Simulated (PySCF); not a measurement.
**How methods differ on the ionisation energy of Db⁸⁷⁺**

Db⁸⁷⁺ [Ar] (1S) → Db⁸⁸⁺ [Ne] 3s2 3p5 (2P), as a difference of total energies. Calculation: PySCF 2.14, in an uncontracted even-tempered set (16 s from 35 bohr⁻², ratio 2.5; 13 p from 45 bohr⁻², ratio 2.5; 4 d from 180 bohr⁻², ratio 2.7; 4 f from 260 bohr⁻², ratio 2.7); scalar relativity by spin-free X2C-1e. Correlated levels: outer shells: 1s2 frozen; virtual orbitals above 40 to 60 times the deepest correlated orbital energy dropped. The calculations carry no spin-orbit coupling.

```
                method  ionisation energy (eV)
                   UHF                 13876.7
    MP2 (outer shells)                 13878.1
SCS-MP2 (outer shells)                 13878.0
   CCSD (outer shells)                 13878.1
CCSD(T) (outer shells)                 13878.1
```

A first-order spin-orbit estimate (lowest level to lowest level, LS coupling) adds -572.8 eV.

Breit and QED terms and the two-electron picture change are absent.

For comparison: 13300 ± 250 eV (theoretical estimate listed by NIST; NIST Atomic Spectra Database, ionization energies).
